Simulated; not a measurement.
(1) Predict a relaxed structure of InH2(iPr) (C3H9In), charge 0, singlet, at PBE-D4/def2-SVP.

Answers

(1) 
```xyz
13

C    -0.087   -0.475    0.075
C    -0.256    0.126    1.474
C     1.374   -0.449   -0.388
In   -1.355    0.612   -1.385
H    -2.527   -0.168   -2.435
H    -1.146    2.356   -1.489
H    -0.448   -1.525    0.080
H    -1.298    0.048    1.852
H     0.027    1.201    1.502
H     0.396   -0.394    2.214
H     2.032   -0.977    0.342
H     1.523   -0.943   -1.371
H     1.766    0.588   -0.472
```
 This is one stationary point.

In the def2 sets In takes a core potential; there is no spin–orbit coupling. Another isomer (singlet) lies 0.62 eV lower at PBE0-D4/def2-TZVP; other spin states weren't run for this one.

The PBE-D4/def2-SVP relaxation behind this (13 atoms in its input) took 6 s of wall time on 2 threads of Intel Xeon Platinum 8488C. The host was shared with other jobs. The program was a development build.
